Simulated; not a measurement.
The berkelium ion Bk+, configuration [Rn] 5f9 7s1 (the NIST ground configuration). All-electron calculation, scalar-relativistic Kohn-Sham, r2SCAN, spin-polarised, spherical densities, finite nucleus; open shells are filled with parallel spins first (spin-orbit coupling, left out, can overturn this in heavy ions); meta-GGA in the generalised Kohn-Sham scheme; Fermi nuclear charge, rms radius 5.82 fm (estimated from 0.836 A^(1/3) + 0.57 fm). Program: a radial shooting solver on a logarithmic mesh with Libxc functionals.

Local quantities along the radius. ELF = 1/(1 + alpha^2) is the electron localisation function; alpha = (tau - tau_W)/tau_unif compares the Pauli kinetic energy density with that of the uniform gas (summed over spins); r v_xc is r times the local exchange-correlation potential of spin up (hartree bohr, multiplicative part alone); -r V(r) is the screened charge that the Kohn-Sham potential of spin up presents (atomic units); 4 pi r^2 rho is in e/bohr. tau is taken from the large components.

| r (bohr) | ELF | alpha | r v_xc | -r V(r) | 4 pi r^2 rho |
|---|---|---|---|---|---|
| 0.0008348 | 1.000 | 0.01851 | -0.1774 | 96.48 | 23.39 |
| 0.00115 | 1.000 | 0.02188 | -0.2102 | 96.25 | 34.67 |
| 0.001583 | 0.999 | 0.02705 | -0.2520 | 95.94 | 50.11 |
| 0.00218 | 0.999 | 0.03546 | -0.3034 | 95.52 | 70.04 |
| 0.003003 | 0.997 | 0.05016 | -0.3644 | 94.94 | 93.54 |
| 0.004135 | 0.994 | 0.07832 | -0.4341 | 94.17 | 117.5 |
| 0.005694 | 0.981 | 0.1384 | -0.5118 | 93.15 | 136.2 |
| 0.007842 | 0.927 | 0.2815 | -0.5970 | 91.81 | 142.7 |
| 0.0108 | 0.715 | 0.6315 | -0.6220 | 90.02 | 135.3 |
| 0.01487 | 0.396 | 1.234 | -0.5634 | 87.62 | 124.8 |
| 0.02048 | 0.368 | 1.310 | -0.6937 | 84.77 | 133.7 |
| 0.0282 | 0.623 | 0.7783 | -0.9149 | 81.21 | 169.2 |
| 0.03884 | 0.746 | 0.5839 | -1.063 | 76.73 | 193.9 |
| 0.05349 | 0.537 | 0.9284 | -1.051 | 71.24 | 171.4 |
| 0.07366 | 0.359 | 1.337 | -1.001 | 64.75 | 154.7 |
| 0.1014 | 0.646 | 0.7398 | -1.454 | 57.75 | 185.4 |
| 0.1397 | 0.609 | 0.8005 | -1.467 | 49.71 | 162.6 |
| 0.1924 | 0.318 | 1.465 | -1.218 | 41.05 | 118.4 |
| 0.2649 | 0.676 | 0.6931 | -1.824 | 32.99 | 139.2 |
| 0.3648 | 0.582 | 0.8469 | -1.651 | 25.10 | 95.13 |
| 0.5024 | 0.317 | 1.469 | -1.293 | 18.26 | 49.27 |
| 0.6919 | 0.642 | 0.7461 | -1.741 | 12.96 | 43.90 |
| 0.9529 | 0.471 | 1.059 | -1.584 | 8.406 | 26.60 |
| 1.312 | 0.482 | 1.036 | -1.484 | 5.344 | 14.97 |
| 1.807 | 0.513 | 0.9737 | -1.265 | 3.422 | 7.299 |
| 2.489 | 0.229 | 1.835 | -0.8820 | 2.295 | 2.242 |
| 3.427 | 0.170 | 2.207 | -0.8079 | 1.937 | 0.6334 |
| 4.72 | 0.500 | 1.000 | -0.5914 | 1.617 | 0.1963 |
| 6.5 | 0.496 | 1.008 | -0.5615 | 1.564 | 0.02831 |
| 8.951 | 0.056 | 4.112 | 1.848 | -0.8476 | 0.001104 |

On this mesh the ELF has minima near r = 0.017, 0.074, 0.19, 0.50, 1.1, 2.9 bohr, which separate the shells, and maxima near 0.039 (0.75), 0.12 (0.70), 0.31 (0.71), 0.69 (0.64), 1.5 (0.54), 5.5 (0.56).

The run behind this took 0.46 s of wall time on one thread (processor not recorded).
